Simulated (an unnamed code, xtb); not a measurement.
One start, two levels: C2H7OSi (intended: SMILES C[Si](C)O), flat 2D drawing taken as the geometry.

```xyz
11

C      0.0487     1.2441    -1.2038
Si     0.3706    -0.1237    -0.0485
C     -0.9406    -0.6906     1.0777
O      2.0036    -0.9246    -0.0196
H     -0.1430     2.0589    -1.8919
H      1.0632     1.1635    -1.5819
H     -0.9672     1.3249    -0.8252
H     -1.7262    -1.0302     1.7524
H     -0.2661    -1.4390     1.4864
H     -1.6149     0.0575     0.6692
H      2.1721    -1.6407     0.5853
```
Charge 0, spin multiplicity 2.

With GFN2-xTB in xtb 6.7.1 the first stationary point (minimum) lies 891.4 kJ/mol below the start; the intended bonds are there; point group C1.

What does PBE0/def2-TZVP, unrestricted (unnamed code) give from the same start?

The same connectivity: the first stationary point (minimum) lies 800.4 kJ/mol below the start; the intended bonds are there; point group C1.
Bonds (Å): C1–Si2 1.868, C1–H5 1.095, C1–H6 1.091, C1–H7 1.092, Si2–C3 1.879, Si2–O4 1.662, C3–H8 1.096, C3–H9 1.092, C3–H10 1.093, O4–H11 0.958; angles (°): Si2–C1–H5 110.0, Si2–C1–H6 111.0, Si2–C1–H7 110.8, H5–C1–H6 108.2, H5–C1–H7 108.4, H6–C1–H7 108.3, C1–Si2–C3 111.5, C1–Si2–O4 105.0, C3–Si2–O4 110.9, Si2–C3–H8 110.2, Si2–C3–H9 111.7, Si2–C3–H10 110.5, H8–C3–H9 108.3, H8–C3–H10 108.4 (the first ones only). The run left the plane of its flat start without a push: numerical noise or an electronic solution of lower symmetry broke it.
GFN2-xTB: This xTB method has no spin polarisation; the multiplicity only sets the occupations.
PBE0: <S²> = 0.75. Bonds are judged by distance (1.2 times the sum of covalent radii, 1.32 for bridging hydrogen, 1.5 where pieces are held stiffly; atoms across a flat four-ring of two O, N, S or halogen bridges, and doubly bridged s-block atoms, are not joined).
